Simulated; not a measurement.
Lr88+, configuration [Ne] 3s2 3p3 (the NIST ground configuration).

All-electron calculation, scalar-relativistic Kohn-Sham, PBE, spin-polarised, spherical densities, finite nucleus; open shells are filled with parallel spins first (spin-orbit coupling, left out, can overturn this in heavy ions); Fermi nuclear charge, rms radius 5.95 fm (estimated from 0.836 A^(1/3) + 0.57 fm). Program: a radial shooting solver on a logarithmic mesh with Libxc functionals.

Energy parts (Ry):
total: -52775.4461
kinetic: 70124.6948
electron-nucleus: -126080.2712
Hartree: 3691.5562
exchange-correlation: -511.4260

Orbitals (lengths in bohr, moments of r in powers of bohr):
| orbital | occ. | eigenvalue (Ry) | <1/r> | <r^2> | <r> |
|---|---|---|---|---|---|
| 1s up | 1 | -11961.09 | 153.0 | 0.0001867 | 0.01142 |
| 1s down | 1 | -11959.79 | 153.1 | 0.0001867 | 0.01142 |
| 2s up | 1 | -2847.752 | 36.48 | 0.002699 | 0.04751 |
| 2s down | 1 | -2846.804 | 36.48 | 0.002698 | 0.04750 |
| 2p up | 3 | -2389.074 | 28.27 | 0.002569 | 0.04577 |
| 2p down | 3 | -2387.765 | 28.26 | 0.002568 | 0.04576 |
| 3s up | 1 | -1136.625 | 14.14 | 0.01572 | 0.1171 |
| 3s down | 1 | -1132.482 | 14.13 | 0.01573 | 0.1172 |
| 3p up | 3 | -1005.878 | 11.86 | 0.01704 | 0.1212 |
| 3p down | 0 | -1001.789 | 11.85 | 0.01707 | 0.1213 |

The highest occupied level is 3p up at -13685.7 eV. Spin moment in Bohr magnetons: 3. The spin density at the nucleus is -1042 e/bohr^3 (1s -1345, 2s 340, 3s -37). The density falls to 0.001 e/bohr^3 at r = 0.39 bohr.

The run behind this needed 0.12 s of wall time on one thread (processor not recorded).
